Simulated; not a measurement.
`[CH3][W]([F])(=[S])=[S]` + `OC(F)[SeH]` → `[F][W]([F])(=[S])=[S]` + `CC(O)[SeH]`  (redistribution)

Computed with an electronic-structure code on PBE0-D4/def2-TZVP structures; ΔE is electronic, products minus reactants. CBS: MP2 limit from def2 TZ/QZ plus the TZ coupled-cluster correction, frozen cores. DFT in def2-TZVPP. Elements past krypton have def2 core potentials. For Se, W outer-core shells are correlated without core-valence functions, which leaves a few kJ/mol of doubt a bond. Scalar relativity is left out up to krypton. One conformer a species, not always the lowest.

Task: Is it downhill or uphill in electronic energy at CCSD(T)/CBS, and by how much? (Best estimate.)

Result: The calculation gave: Downhill: ΔE = -29.4 kcal/mol.

Task: What do these levels give: PBE-D4, HF/def2-TZVPP, SCS-MP2/def2-TZVPP, CCSD(T)/def2-TZVPP, SCS-MP2/def2-QZVPP, MP2/CBS(def2)? (An estimate is asked.)

Result: Computed: PBE-D4 -28.9, HF/def2-TZVPP -28.0, SCS-MP2/def2-TZVPP -29.7, CCSD(T)/def2-TZVPP -28.6, SCS-MP2/def2-QZVPP -30.4, MP2/CBS(def2) -30.5 kcal/mol.

Largest T1 diagnostic among the species: 0.022, so the coupled-cluster value is less sure than usual.

Wall times of runs on species here (5 to 10 atoms): PBE-D4/def2-TZVPP single point (4 runs), 1.9 to 9 s each; CCSD(T)/def2-TZVPP single point (4 runs), 1.8 to 5.4 min each. They ran on 2 to 4 threads of various AMD EPYC and Arm Neoverse processors. The hosts were shared with other jobs. The program was a development build.
